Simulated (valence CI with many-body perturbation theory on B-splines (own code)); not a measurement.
**Which ion has this spectrum?**

A relativistic CI+MBPT calculation for an atom or ion with 32 electrons gives these levels (eV):

```
J  Parity       E     g
0    even     0.0      
1    even   897.5  1.49
2    even   904.3  1.15
2     odd  1105.1  1.50
1     odd  1129.2  1.12
2     odd  1188.3  0.75
1     odd  1223.2  0.84
2     odd  1369.4  1.28
3     odd  1371.9  1.10
1    even  1398.2  0.47
2    even  1405.8  1.10
3    even  1574.8  1.33
2    even  1589.0  1.04
3    even  1674.2  0.81
```

The energies are calculated, and their last digits are not significant.

Question: Which is it?
A. Hs76+
B. Rg79+
C. Fl82+
D. Mt77+

Answer: B. Rg79+, ground level (4s^2 4p1/2^2) J=0.

Run time: the run behind this needed 3.5 min on one thread of Arm Neoverse V1. The host was shared, so the time is rough.
